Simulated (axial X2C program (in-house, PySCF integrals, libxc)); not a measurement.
## Potential curves of AtF⁻, without spin–orbit coupling

Computed with an in-house relativistic program for diatomic molecules. Spin-free means the one-electron spin-free X2C Hamiltonian. Basis: At dyall-acv3z [13s15p11d6f1g], F dyall-av3z [7s6p3d2f] (cores contracted in-house); Gaussian nuclei, density fitting, unrestricted open shells. Masses: At 209.987 u, F 18.998 u.

State: M_S = 1/2, Λ = 0 (beyond evenly filled blocks: σα). Energies in eV from the fragments at the same level (At + F-). Fits are polynomials in 1 − R0/R over 0.85 to 1.23 times the lowest point R0.

| R (Å) | PBE0 | CCSD |
| --- | --- | --- |
| 2.2240 | -1.7667 | -1.5133 |
| 2.2974 | -1.8298 | -1.5706 |
| 2.3707 | -1.8534 | -1.5862 |
| 2.4440 | -1.8480 | -1.5710 |
| 2.5295 | -1.8159 | -1.5254 |
| 2.6151 | -1.7652 | -1.4593 |
| 2.7251 | -1.6843 |  |

Correlated methods: 15 electrons correlated (number of frozen shells: At 5 s, 4 p, 3 d, 1 f; F 1 s), 261 virtual spin orbitals or spinors in MP2, 89 natural virtuals in coupled cluster.

The state is one determinant whose occupation by symmetry is held fixed; it was picked as the lowest of a PBE0 search that is not exhaustive. De is counted from the lowest determinant-based energies of the atoms at the same level, without counterpoise correction. CCSD ran in a truncated set of natural virtual spinors with an MP2 remainder; without triples it tends to underbind. With the outer-core shells frozen, correlated bond lengths of heavy atoms tend to come out a few hundredths of an ångström too long. Spin–orbit coupling changes these values markedly for this molecule (Re by over 0.02 Å or De by over 0.25 eV), so the spin-free numbers are a model. Spin-free De lacks the spin–orbit lowering of the heavy p-block atom, a tenth of an eV or more for 4p and 5p, up to an eV for 6p and one to two eV for 7p atoms, less what an open-shell molecule gains itself. Coupled cluster ran on the points near the minimum only. MP2 and coupled cluster on one determinant become unreliable at the stretched end.

Problem. What are Re, ωe and De at the PBE0 level?

Solution. At PBE0, spin-free: Re = 2.391 Å, ωe ≈ 277 cm⁻¹, De = 1.85 eV to At + F-; Be follows as 0.169 cm⁻¹.

Problem. What are Re, ωe and De at the CCSD level?

Solution. At CCSD, spin-free: Re = 2.367 Å, ωe ≈ 300 cm⁻¹, De = 1.59 eV to At + F-; Be follows as 0.173 cm⁻¹.

Timing: of two timed runs behind this (inputs of 2 atoms), the shorter needed 5 s of wall time and the longer 40 s, on one thread of AMD EPYC 9B14 (Zen 4). The hosts were shared with other jobs, which can slow a run.
